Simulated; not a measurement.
These are the eigenvalues of the occupied orbitals of an atom or ion with whole-number occupations (eV). Method: Dirac Kohn-Sham, PBE, spin-unpolarised, spherical densities, point nucleus; computed with a radial shooting solver on a logarithmic mesh with Libxc functionals.

| orbital | eigenvalue |
|---|---|
| 1s1/2 | -95767.38 |
| 2s1/2 | -17351.75 |
| 2p1/2 | -16683.32 |
| 2p3/2 | -14082.55 |
| 3s1/2 | -4239.556 |
| 3p1/2 | -3937.628 |
| 3p3/2 | -3351.307 |
| 3d3/2 | -2861.422 |
| 3d5/2 | -2738.182 |
| 4s1/2 | -1005.224 |
| 4p1/2 | -872.8766 |
| 4p3/2 | -726.4590 |
| 4d3/2 | -512.4340 |
| 4d5/2 | -485.1418 |
| 4f5/2 | -206.2766 |
| 4f7/2 | -199.7832 |
| 5s1/2 | -194.7466 |
| 5p1/2 | -147.5234 |
| 5p3/2 | -117.7102 |
| 5d3/2 | -50.6866 |
| 5d5/2 | -46.7654 |
| 6s1/2 | -27.7275 |
| 6p1/2 | -16.9190 |
| 6p3/2 | -13.5602 |

Which element is it, and in what charge state? The configuration may be excited. Open shells, if any, are shared by 2j + 1.

Answer. Z = 85, astatine, charge +1: At+ in [Hg] 6p4. The list shows which subshells hold electrons but not how many an open one holds; the 1s level, -3519.4 hartree, gives Z - s = 83.9 by -(Z - s)^2/2, which with screening and relativity narrows Z to a few neighbours, and the depths of the outer levels then fix element, charge and occupations together.

Run time: the run behind this needed 0.25 s of wall time on one thread (processor not recorded).
